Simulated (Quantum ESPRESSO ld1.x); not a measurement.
Species: Cm2.75+. Configuration: [Rn] 5f5.75 6d1.5 (fractional occupations, a model configuration). Method: scalar-relativistic Kohn-Sham, relativistic LDA (MacDonald-Vosko exchange, VWN5 correlation), spin-unpolarised, spherical densities, point nucleus; computed with ld1.x of Quantum ESPRESSO 7.5.

Normalised radial functions P(r) = r R(r), r in bohr:

```
   r/bohr * 5d (the largest magnitude, 1.14, reaches the edge; | marks zero)
0.0009602                             *
 0.001515                             *
  0.00239                             *
 0.003771                             *
  0.00595                             *
 0.009388                             *
  0.01481                             |*
  0.02337                             | *
  0.03687                             |     *
  0.05817                             |         *
  0.09252                             |           *
    0.146                             *
   0.2303             *               |
   0.3634                       *     |
   0.5733                             |                        *
   0.9045                             |                          *
    1.427                             |        *
    2.252                             |*
    3.553                             *
    5.605                             *
```

5d: eigenvalue -149.14 eV, 2 radial nodes at r = 0.148, 0.399 bohr, <r> = 0.802 bohr, 90 % of the charge inside 1.16 bohr.

The run behind this took 0.81 s of wall time on one thread (processor not recorded).
